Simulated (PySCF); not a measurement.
# Rotational lines of AtO⁻

Lines J+1 ← J of the vibrational ground state, computed from RHF-CCSD(T) constants of AtO⁻, ¹Σ⁺ (singlet), closed shell (basis At def2-SVPD with ECP60, O def2-SVPD; scalar-relativistic core potentials; PySCF 2.14; masses 209.9871 and 15.9949 u), in MHz:

```json
{"J": "0", "ν (MHz)": "14955.7"}
{"J": "1", "ν (MHz)": "29911.2"}
{"J": "2", "ν (MHz)": "44866.4"}
{"J": "3", "ν (MHz)": "59821.0"}
{"J": "4", "ν (MHz)": "74774.9"}
```

Problem. Find B0 and the effective bond length r0; with αe = 0.00203 cm⁻¹, find Re.

Solution. ν = 2B0(J+1) − 4D(J+1)³ gives B0 = 0.24944 cm⁻¹. With the reduced mass μred = 14.863 u, r0 = √(16.8576/(μred·B0)) (u, cm⁻¹, Å) = 2.1324 Å. Be = B0 + αe/2 = 0.25045 cm⁻¹ gives Re = 2.128 Å.

Correlated steps freeze 5 core orbitals. Spin–orbit coupling is left out, which matters for elements this heavy, above all for dissociation energies. The CCSD T1 diagnostic is raised, a sign that a single reference may not be enough here.
